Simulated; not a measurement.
Born–Oppenheimer molecular dynamics of AlBrF2H2 (6 atoms, charge 0, multiplicity 1). It starts at the highest image of a converged band, a first-order saddle point between two minima.

All numbers below come from an electronic-structure code, RKS LDA/def2-mTZVP.

```json
{
  "ensemble": "NVE (velocity Verlet)",
  "time step": "0.5 fs",
  "steps asked": "200",
  "starting velocities drawn for": "300 K",
  "seed": "7839"
}
```

First frame:

```xyz
6
Properties=species:S:1:pos:R:3
Al -0.030 -0.087 0.082
H -0.036 0.300 1.648
F 1.363 0.177 -0.750
F -1.472 -0.092 -0.706
Br 0.213 -2.521 0.950
H 0.117 -1.309 1.851
```

**Question.** What does the run give?

**Answer.** The run went to its last step.

```
steps done                                               : 200
time covered                                             : 100 fs
mean temperature over the second half                    : 1498 K
spread of the potential energy over the second half      : 29.2 meV per atom
mean potential energy of the second half above the start : -103.3 meV per atom
```

The conserved energy stayed within 0.45 meV per atom of its start (net change -0.41 meV per atom), so the integration is sound. The kinetic energy rose, since the run started high on the potential surface and went downhill. It ends in pieces (AlBrF2 + H2), so much of that is their flight and rotation, not heat. A run of 0.1 ps of so small a system gives no equilibrium averages. The orbitals stay closed-shell, which can raise the energy where a bond breaks towards radicals; this wasn't checked here.

**Question.** What happens to the structure?

**Answer.** Between its relaxed ends the band would form H2–H6 and break Al1–H2, Br5–H6. These pairs go: H2–H6 1.63 → 0.75 Å, Al1–H2 1.61 → 4.30 Å, Br5–H6 1.51 → 6.14 Å. In the last frame they stand as after the step (other bonds may differ from the relaxed reactants and products). It ends as AlBrF2 + H2. Pairs count as bonded within 1.25 times the sum of covalent radii (0.12 Å more for H–H). The details hang on the random start.

**Question.** How do temperature and energy run in time?

**Answer.** 
```csv
time (fs),T (K),potential energy less start (eV),conserved less start (meV/atom)
0,300,0.000,0.00
3,262,0.020,0.02
6,237,0.033,0.02
9,220,0.041,0.01
12,165,0.070,0.03
15,162,0.071,0.02
18,177,0.063,0.01
21,185,0.060,0.03
24,273,0.014,0.03
27,430,-0.067,0.01
30,565,-0.137,-0.06
33,543,-0.125,0.12
36,1030,-0.379,-0.17
39,1203,-0.466,0.06
42,1654,-0.702,-0.29
45,1803,-0.778,-0.16
48,1861,-0.806,0.12
51,2158,-0.963,-0.40
54,2164,-0.966,-0.40
57,1901,-0.827,0.13
60,1835,-0.794,-0.08
63,1785,-0.769,-0.29
66,1603,-0.674,-0.01
69,1477,-0.607,0.31
72,1476,-0.608,-0.02
75,1434,-0.588,-0.33
78,1187,-0.459,-0.14
81,1028,-0.376,0.18
84,1284,-0.511,-0.37
87,1451,-0.598,-0.44
90,1318,-0.526,0.07
93,1217,-0.473,0.20
96,1168,-0.450,-0.13
99,1072,-0.400,-0.18
```

The run took 3.2 min on 2 threads of Arm Neoverse V2, with other jobs on the host, peak memory 0.13 GiB.
